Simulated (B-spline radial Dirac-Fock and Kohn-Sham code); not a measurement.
## Photoelectron lines of Es³⁺ at 5870 eV

System: einsteinium as Es³⁺, configuration [Rn] 5f9 7p1 (not the ground configuration).

Input file task.json (cfg lists n, l and occupation; rrms is the nuclear radius in fm):

```json
{"items": [{
  "Z": 99,
  "q": 3,
  "cfg": [[1, 0, 2], [2, 0, 2], [2, 1, 6], [3, 0, 2], [3, 1, 6], [3, 2, 10], [4, 0, 2], [4, 1, 6], [4, 2, 10], [4, 3, 14], [5, 0, 2], [5, 1, 6], [5, 2, 10], [5, 3, 9], [6, 0, 2], [6, 1, 6], [7, 1, 1]],
  "A": 252,
  "rrms": 5.8505,
  "do": ["binding", "quiet", "photo", "scan"],
  "hv": [56.0, 60, 80, 299.0, 400, 553.0, 600, 1253.6, 5870.0, 15000, 19400.0, 34300.0, 70800.0, 100000, 132000.0, 150000]
}]}
```

Command: `python xray_run.py task.json out`

Level of theory: Dirac-Hartree-Slater photoionisation with all multipoles and Dirac-Fock thresholds; a B-spline atomic structure program. The asymmetry parameter β is from the dipole term alone. Kinetic energies are from the vacuum level. Open shells are spread statistically over j, without multiplet splitting.

| subshell | electrons | binding (eV) | kinetic (eV) | σ (kb) | β |
| --- | --- | --- | --- | --- | --- |
| 3p3/2 | 4 | 5318.0 | 552.0 | 49.6 | 0.86 |
| 3d3/2 | 4 | 4667.7 | 1202.3 | 75.2 | 0.83 |
| 3d5/2 | 6 | 4419.4 | 1450.6 | 99.9 | 1.05 |
| 4s | 2 | 1937.3 | 3932.7 | 4.46 | 1.66 |
| 4p1/2 | 2 | 1742.1 | 4127.9 | 5.79 | 1.65 |
| 4p3/2 | 4 | 1388.5 | 4481.5 | 14.0 | 1.62 |
| 4d3/2 | 4 | 1081.7 | 4788.3 | 14.1 | 1.39 |
| 4d5/2 | 6 | 1018.5 | 4851.5 | 18.7 | 1.37 |
| 4f5/2 | 6 | 612.7 | 5257.3 | 5.96 | 1.04 |
| 4f7/2 | 8 | 595.8 | 5274.2 | 7.24 | 1.00 |
| 5s | 2 | 487.0 | 5383.0 | 1.34 | 1.69 |
| 5p1/2 | 2 | 405.2 | 5464.8 | 1.62 | 1.71 |
| 5p3/2 | 4 | 315.9 | 5554.1 | 3.61 | 1.69 |
| 5d3/2 | 4 | 193.7 | 5676.3 | 2.96 | 1.45 |
| 5d5/2 | 6 | 180.2 | 5689.8 | 3.87 | 1.39 |
| 5f5/2 | 3.86 | 48.53 | 5821.5 | 0.504 | 1.04 |
| 5f7/2 | 5.14 | 46.51 | 5823.5 | 0.602 | 0.99 |
| 6s | 2 | 104.3 | 5765.7 | 0.296 | 1.70 |
| 6p1/2 | 2 | 76.67 | 5793.3 | 0.311 | 1.73 |
| 6p3/2 | 4 | 60.15 | 5809.8 | 0.629 | 1.70 |
| 7p1/2 | 0.33 | 23.18 | 5846.8 | 0.00786 | 1.73 |
| 7p3/2 | 0.67 | 20.97 | 5849.0 | 0.0169 | 1.70 |

Branching ratios of the spin-orbit partners (statistical value in brackets): 3d 1.33 (1.50), 4p 2.41 (2.00), 4d 1.33 (1.50), 4f 1.22 (1.33), 5p 2.23 (2.00), 5d 1.31 (1.50), 5f 1.19 (1.33), 6p 2.02 (2.00), 7p 2.15 (2.00).

Values without a named source are computed, but for edge energies of neutral atoms, which are taken from tables.
